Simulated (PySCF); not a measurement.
# Spin-rotation constants: SMILES CSc1pcpcc1C, C6H8P2S

Geometry (Å), atoms numbered from 1 in this order:
```xyz
17

C    -2.0055    2.0240   -1.0097
S    -1.7867    0.2948   -0.5250
C    -0.0766    0.2134   -0.0729
P     0.8596    1.6893   -0.2085
C     2.4313    1.2108    0.3068
P     3.0574   -0.3025    0.8468
C     1.6604   -1.3282    0.7523
C     0.3690   -1.0455    0.3545
C    -0.6343   -2.1618    0.3794
H    -1.3582    2.2577   -1.8518
H    -1.7840    2.6747   -0.1670
H    -3.0480    2.1221   -1.2981
H     3.1514    2.0247    0.2822
H     1.8525   -2.3517    1.0575
H    -1.0429   -2.3196   -0.6186
H    -1.4668   -1.9022    1.0334
H    -0.1856   -3.0880    0.7286
```

Computed with GIAO KT3/pcSseg-1 magnetisability, rotational g tensor and spin-rotation constants, non-relativistic, gas phase in PySCF. Geometry: GFN2-xTB.

Task: Give the nuclear spin-rotation constants along the inertial axes (H = +C I·J) beside the isotropic shieldings.

Result: Rotational constants 1.7365, 0.8015, 0.5522 GHz. A star marks the isotopologue with that one atom substituted, in its own axes.
| atom | isotope | Caa (kHz) | Cbb (kHz) | Ccc (kHz) | mean (kHz) | σ (ppm) |
| --- | --- | --- | --- | --- | --- | --- |
| P4 | 31P | 4.216 | 2.056 | 0.579 | 2.284 | 146.9 |
| P6 | 31P | 4.126 | 2.100 | 0.582 | 2.269 | 145.8 |
| H10 | 1H | -0.136 | -0.060 | -0.012 | -0.070 | 29.0 |
| H11 | 1H | -0.136 | -0.061 | -0.012 | -0.070 | 29.0 |
| H12 | 1H | 0.070 | -0.086 | -0.063 | -0.026 | 29.1 |
| H13 | 1H | -0.071 | 0.087 | -0.060 | -0.015 | 21.6 |
| H14 | 1H | -0.078 | 0.066 | -0.057 | -0.023 | 23.1 |
| H15 | 1H | -0.106 | -0.076 | -0.008 | -0.063 | 28.9 |
| H16 | 1H | -0.104 | -0.076 | -0.008 | -0.063 | 28.9 |
| H17 | 1H | -0.095 | -0.008 | -0.063 | -0.055 | 29.4 |
| C1 | 13C* | 0.298 | 0.116 | 0.077 | 0.164 | 161.4 |
| S2 | 33S* | 0.411 | 0.291 | 0.161 | 0.288 | 413.4 |
| C3 | 13C* | 0.984 | 0.339 | 0.079 | 0.467 | 15.1 |
| C5 | 13C* | 0.764 | 0.487 | 0.051 | 0.434 | 12.5 |
| C7 | 13C* | 0.734 | 0.370 | 0.078 | 0.394 | 37.9 |
| C8 | 13C* | 0.674 | 0.366 | 0.056 | 0.365 | 55.2 |
| C9 | 13C* | 0.272 | 0.114 | 0.103 | 0.163 | 155.7 |

For the geometry as given, no vibrational averaging.

The PySCF run behind this (17 atoms in its input) took 1.7 min of wall time on one thread of Arm Neoverse N1, with a peak memory of 0.8 GiB. The host was shared, so the time is rough.
